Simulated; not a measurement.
Task: Isoelectronic series with 78 electrons, each ion in its NIST ground configuration. Method: Dirac Kohn-Sham, BLYP, spin-unpolarised, spherical densities, finite nucleus; Fermi nuclear charge, rms radius of each element as measured or else 0.836 A^(1/3) + 0.57 fm; computed with a radial shooting solver on a logarithmic mesh with Libxc functionals. Total energies (hartree) and mean radii <r> (bohr):

| ion | configuration | E (hartree) | 5d5/2 | 5d3/2 | 5p3/2 |
|---|---|---|---|---|---|
| Ac11+ | [Xe] 4f14 5d10 | -25744.9209 | 0.9390 | 0.9144 | 0.8175 |
| Pa13+ | [Xe] 4f14 5d10 | -27244.4933 | 0.8792 | 0.8562 | 0.7771 |
| Am17+ | [Xe] 4f14 5d10 | -30414.6105 | 0.7832 | 0.7624 | 0.7076 |
| Bk19+ | [Xe] 4f14 5d10 | -32090.5556 | 0.7437 | 0.7237 | 0.6774 |
| Es21+ | [Xe] 4f14 5d10 | -33828.4968 | 0.7085 | 0.6891 | 0.6498 |
| Md23+ | [Xe] 4f14 5d10 | -35631.5751 | 0.6769 | 0.6580 | 0.6245 |
| Lr25+ | [Xe] 4f14 5d10 | -37502.3983 | 0.6482 | 0.6297 | 0.6010 |

Estimate the row of Np15+ ([Xe] 4f14 5d10).

Result: E (hartree) -28800.6642; 5d5/2 0.8279; 5d3/2 0.8062; 5p3/2 0.7406.

Time and hardware: 8 timed runs behind this took 0.21 to 5.4 s of wall time each (median 0.21 s), on one thread of Arm Neoverse N1. The hosts were shared, so the times are rough.
